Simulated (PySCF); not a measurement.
B(H)(Cl)2(HNMe2) (C₂H₈BCl₂N), SMILES CNC.ClBCl (of its parts, which are bonded in the computed structure), neutral, multiplicity 1. The structure is a stationary point at PBE0-D3(BJ)/def2-SVP. The structure was generated by enumeration; whether it is a known compound was not checked.

Computed with PBE0-D3(BJ)/def2-SVP (PySCF).

Harmonic wavenumbers (cm⁻¹): 95, 194, 218, 230, 254, 265, 343, 434, 495, 675, 729, 761, 943, 1028, 1034, 1065, 1072, 1146, 1195, 1255, 1307, 1409, 1420, 1442, 1465, 1469, 1475, 1494, 2571, 3078, 3082, 3189, 3194, 3208, 3214, 3505. Rotational constants (GHz): 2.380, 1.823, 1.291; symmetry number 1.

Task: Work out the zero-point energy and the ideal-gas rigid-rotor harmonic-oscillator thermochemistry at 298.15 K and 1 atm.

Result: ZPE = ½ Σ hcν = ½ × 49951 cm⁻¹ = 71.41 kcal/mol. H − E(el) = 76.77 kcal/mol. Entropy in cal/(mol K): translation 40.45, rotation 28.44, vibration 17.18, total 86.07. G − E(el) = 51.11 kcal/mol. Cp = 28.61 cal/(mol K). Modes under 150 cm⁻¹ make the vibrational entropy uncertain.
